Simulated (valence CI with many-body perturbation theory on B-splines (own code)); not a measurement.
**Level structure of Cn107+**

Computed by configuration interaction combined with many-body perturbation theory (CI+MBPT): three valence electrons over a frozen Dirac-Fock core [He], a basis of 11 s, 11 p, 10 d, 8 f, 5 g, 2 h functions for each j, with the one-electron correlation potential Σ1, the two-electron term Σ2, the three-electron term Σ3, Breit, model QED; selected CI, second order for the rest, scaled by the run's own slope (own B-spline code, finite nucleus).

No measured spectrum was set against this ion. As an estimate, large intervals hold to a few tenths of a per cent, small ones and those within an open d or f shell to about a per cent. The start configuration was taken from a lighter ion of the sequence.

Levels 91 to 135 of 209, with energies above the lowest level, (2s^2 2p1/2) J=1/2. "Leading %" is the weight of the configuration and term that name the level; weights of strongly mixed levels are sums over their largest components and can fall short. In the jj column 3d3/2^4 stands for four electrons in 3d with j = 3/2.

```
No.  Configuration  Term    J  E (× 10³ cm⁻¹)  Leading %   Second component      g                 Leading jj
 91       2s 2p 4f    4F  7/2          351540         26   25 % 2s 2p 4f 4D  1.133     2s 2p1/2 4f7/2 (100 %)
 92       2s 2p 4f    2G  9/2          351840         44   31 % 2s 2p 4f 4G  1.140     2s 2p1/2 4f7/2 (100 %)
 93       2s 2p 4f    2F  7/2          351850         31   29 % 2s 2p 4f 4D  1.118     2s 2p1/2 4f7/2 (100 %)
 94       2s 2p 4f    2D  5/2          351860         42   26 % 2s 2p 4f 2F  1.102     2s 2p1/2 4f7/2 (100 %)
 95         2p2 4p   2P°  3/2          352220         36    18 % 2p2 4p 4D°  1.310       2p1/2^2 4p3/2 (94 %)
 96         2p2 4d    2D  3/2          352380         44     31 % 2p2 4d 4F  0.777       2p1/2^2 4d3/2 (98 %)
 97         2p2 4d    2D  5/2          354800         38     17 % 2p2 4d 4D  1.180       2p1/2^2 4d5/2 (98 %)
 98         2p2 4f   2F°  5/2          354850         43    28 % 2p2 4f 4G°  0.836       2p1/2^2 4f5/2 (98 %)
 99         2p2 4f   2F°  7/2          355950         39    16 % 2p2 4f 2G°  1.123       2p1/2^2 4f7/2 (98 %)
100         2s2 5s    2S  1/2          370430         98                     1.983             2s^2 5s (98 %)
101         2s2 5p   2P°  1/2          370650         98                     0.646          2s^2 5p1/2 (98 %)
102       2s 2p 5s   4P°  1/2          372690         75  24 % 2s 2p 5s 2P°  2.153        2s 2p1/2 5s (100 %)
103       2s 2p 5p    4D  1/2          372860         65   22 % 2s 2p 5p 2P  0.422     2s 2p1/2 5p1/2 (100 %)
104       2s 2p 5s   4P°  3/2          372980         56  44 % 2s 2p 5s 2P°  1.459        2s 2p1/2 5s (100 %)
105       2s 2p 5s   2P°  1/2          373040         86  14 % 2s 2p 5s 4P°  0.764        2s 2p1/2 5s (100 %)
106       2s 2p 5p    4D  3/2          373150         38   36 % 2s 2p 5p 2D  1.014     2s 2p1/2 5p1/2 (100 %)
107       2s 2p 5p    4P  1/2          373250         39   30 % 2s 2p 5p 2S  1.605     2s 2p1/2 5p1/2 (100 %)
108       2s 2p 3p    4D  7/2          373690        100                     1.355     2s 2p3/2 3p3/2 (100 %)
109       2s 2p 3p    2P  3/2          373880         55   32 % 2s 2p 3p 4S  1.419     2s 2p3/2 3p3/2 (100 %)
110       2s 2p 3p    4P  5/2          374150         54   42 % 2s 2p 3p 2D  1.346     2s 2p3/2 3p3/2 (100 %)
111       2s 2p 3p    2S  1/2          374250         47   39 % 2s 2p 3p 2P  1.261     2s 2p3/2 3p3/2 (100 %)
112       2s 2p 3d   4D°  5/2          374650         43  23 % 2s 2p 3d 2D°  1.166     2s 2p3/2 3d3/2 (100 %)
113       2s 2p 3d   2F°  7/2          374720         50  41 % 2s 2p 3d 4F°  1.131     2s 2p3/2 3d3/2 (100 %)
114       2s 2p 3d   4D°  3/2          374770         43  39 % 2s 2p 3d 4P°  1.257     2s 2p3/2 3d3/2 (100 %)
115       2s 2p 3d   4P°  1/2          374910         80  17 % 2s 2p 3d 4D°  2.004     2s 2p3/2 3d3/2 (100 %)
116       2s 2p 3p    2D  5/2          375190         70   18 % 2s 2p 3p 4D  1.225     2s 2p3/2 3p3/2 (100 %)
117       2s 2p 3p    2P  3/2          375480         56   29 % 2s 2p 3p 2D  1.198     2s 2p3/2 3p3/2 (100 %)
118       2s 2p 3p    2S  1/2          375550         58   20 % 2s 2p 3p 2P  1.680     2s 2p3/2 3p3/2 (100 %)
119       2s 2p 3d   2D°  3/2          376040         60  13 % 2s 2p 3d 4F°  0.868      2s 2p3/2 3d3/2 (98 %)
120       2s 2p 3d   2F°  5/2          376050         67  17 % 2s 2p 3d 4F°  0.891      2s 2p3/2 3d3/2 (99 %)
121       2s 2p 3d   2P°  1/2          376240         72  23 % 2s 2p 3d 4D°  0.591      2s 2p3/2 3d3/2 (99 %)
122         2s2 5p   2P°  3/2          376280         97                     1.315          2s^2 5p3/2 (97 %)
123         2s2 5d    2D  3/2          376410         98                     0.786          2s^2 5d3/2 (98 %)
124         2p2 5s    4P  1/2          377130         44     32 % 2p2 5s 2S  1.982          2p1/2^2 5s (98 %)
125         2p2 5p   2P°  1/2          377280         48    36 % 2p2 5p 4D°  0.646       2p1/2^2 5p1/2 (98 %)
126         2p2 3p   4D°  5/2          377430         49    37 % 2p2 3p 4P°  1.376  2p1/2 2p3/2 3p3/2 (100 %)
127         2p2 3p   2F°  7/2          377460         66    34 % 2p2 3p 4D°  1.164  2p1/2 2p3/2 3p3/2 (100 %)
128         2p2 3p   2P°  1/2          377460         38    29 % 2p2 3p 4P°  1.528  2p1/2 2p3/2 3p3/2 (100 %)
129         2p2 3p   2D°  3/2          377480         51    22 % 2p2 3p 2P°  1.028   2p1/2 2p3/2 3p3/2 (99 %)
130         2s2 5d    2D  5/2          377640         98                     1.187          2s^2 5d5/2 (98 %)
131         2s2 5f   2F°  5/2          377720         97                     0.845          2s^2 5f5/2 (97 %)
132         2p2 3p   4S°  3/2          377900         36    18 % 2p2 3p 2D°  1.412  2p1/2 2p3/2 3p3/2 (100 %)
133         2p2 3p   2D°  5/2          377920         68    14 % 2p2 3p 2F°  1.120   2p1/2 2p3/2 3p3/2 (99 %)
134         2p2 3d    4F  5/2          378180         46     43 % 2p2 3d 2F  0.902  2p1/2 2p3/2 3d3/2 (100 %)
135         2p2 3d    4F  3/2          378230         43     26 % 2p2 3d 2P  0.912  2p1/2 2p3/2 3d3/2 (100 %)
```

Time and hardware: the calculation behind this took 1.7 min of wall time on one thread of Arm Neoverse V1. The host was shared with other jobs.
